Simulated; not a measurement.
Geometry (Å), basis def2-TZVPD:
```xyz
2

K      0.00000     0.00000    -2.51529
K      0.00000     0.00000     2.51529
```

Output of a run of the program:

```
Functional definition: revPBE
integrals: 0.02 GiB planned
660 factors; their error is unknown
mean field: 0.20 GiB planned
mean field evaluation 1: about -32639.6993 eV, gradient 3.3e0 eV
mean field evaluation 2: about -32639.7252 eV, gradient 2.8e0 eV
mean field evaluation 4: about -32639.7613 eV, gradient 9.1e-2 eV
mean field evaluation 8: about -32639.7300 eV, gradient 6.0e-4 eV
mean field evaluation 16: about -32638.6299 eV, gradient 3.2e-3 eV
mean field -32639.72997638 eV, -1199.4879526282 hartree, gradient 3.9e-6 eV, S^2 0.750015; 3 other end points of the search recorded, 0 dependent functions left out
the calculation of the forces begins
reference -32639.73003855 eV, -1199.4879549130 hartree; 19, 18 occupied and 53, 54 virtual orbitals, 660 factors
Total energy: -32639.73003855 eV, -1199.4879549130 hartree
Atom 0 at    -0.000000    -0.000000    -2.515295 Å, force     0.000000    -0.000000     0.069295 eV/Å
Atom 1 at     0.000000     0.000000     2.515295 Å, force    -0.000000     0.000000    -0.069295 eV/Å
Dipole moment:     0.000000     0.000000    -0.000000 e Å
```

Question: Write an input that produces this run.

Answer: Several could match; the one computed here: 
Input:
```yaml
crystal:
  periodic: [false, false, false]
  atoms:
    - {symbol: K, position_ang: [-0.00000000, -0.00000000, -2.51529452]}
    - {symbol: K, position_ang: [0.00000000, 0.00000000, 2.51529452]}
basis:
  gaussian:
    orbitals: def2-TZVPD
hamiltonian:
  xc: {name: revPBE}
total_charge: 1
magnetization: {spin_polarized: true, initial_magnetization: 1}
output: {forces: true}
```
